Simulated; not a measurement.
The numbers below are computed, except where a source is named.
Kinetic energies: the exact non-interacting value of the Kohn-Sham orbitals and orbital-free approximations, in hartree. Species: Pu58+ [Kr]; Ba2+ [Xe]. Code: a radial shooting solver on a logarithmic mesh with Libxc functionals. Model: non-relativistic Kohn-Sham, r2SCAN, spin-polarised, spherical densities, point nucleus; meta-GGA in the generalised Kohn-Sham scheme. Every spin shell is full or empty, so the densities are truly spherical. Functionals are evaluated on that one density, not self-consistently.

functional        Pu58+     Ba2+
exact           24334.7  7883.13
Thomas-Fermi      23121   7477.6
von Weizsacker   9192.6   3159.1
TF + vW           32314    10637
TF + vW/9         24143   7828.6
LC94              24317   7886.8
Thakkar           24137   7833.4
LKT               28491   9331.2
PG1               27585   9018.3
Ernzerhof         24206   7849.2

Run times: of two timed runs behind this, the shorter took 0.22 s of wall time and the longer 0.29 s, on one thread (processor not recorded).
